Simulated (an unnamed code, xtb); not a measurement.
# C7H7N: which of two isomers lies lower

Structure X: `N#CCC1=CC=CC1`, a singlet. Structure Y: `N#CC1C=CCC=C1`, a singlet. Both are isolated molecules in the gas phase, relaxed with B3LYP/def2-SVP, each in the lowest conformer that the search found.

Question: Estimate which is lower in electronic energy at CCSD(T)/def2-SVP + ΔMP2/def2-TZVPP, and by roughly how much.

Answer: Not settled: CCSD(T)/def2-SVP + ΔMP2/def2-TZVPP gives E(Y) − E(X) = +5.79 kJ/mol, but this leans on the basis-set step: CCSD(T) alone gives +3.16 kJ/mol.

How the difference moves with the method:

```
                             level        geometry  E(Y) − E(X) (kJ/mol)  departure from the last row (kJ/mol)  job, with rough time for the two
                    B3LYP/def2-SVP  B3LYP/def2-SVP                   +7.16                                 +1.36                optimisation, 48 s
                       HF/def2-SVP  B3LYP/def2-SVP                   −4.76                                −10.55           part of the CCSD(T) run
                      MP2/def2-SVP  B3LYP/def2-SVP                  +10.70                                 +4.91           part of the CCSD(T) run
                  CCSD(T)/def2-SVP  B3LYP/def2-SVP                   +3.16                                 −2.63                      single point
CCSD(T)/def2-SVP + ΔMP2/def2-TZVPP  B3LYP/def2-SVP                   +5.79                                                   single point, 1.7 min
```

As drawn, both hold the same kinds of bond in the same numbers. Structure X has a 5-membered ring, Y a 6-membered ring.

HF/def2-SVP puts the two in the other order. The largest departure from CCSD(T)/def2-SVP + ΔMP2/def2-TZVPP is that of HF/def2-SVP, 10.55 kJ/mol. Levels run at GFN2-xTB geometries aren't shown. The last row adds to CCSD(T) the change of the MP2 difference between the two basis sets, here +2.63 kJ/mol.

With thermal terms from frequencies at re-optimised GFN2-xTB minima (ideal gas, soft modes damped towards free rotors, one conformer each, 298.15 K, 1 atm): the zero-point term adds +2.54 kJ/mol; ΔH is +7.74 and ΔG +9.47 kJ/mol.

The correlated steps freeze 8 core orbitals. Programs: unnamed code, xtb 6.7.1; the last row on 4 threads of Arm Neoverse V1 on a shared host.
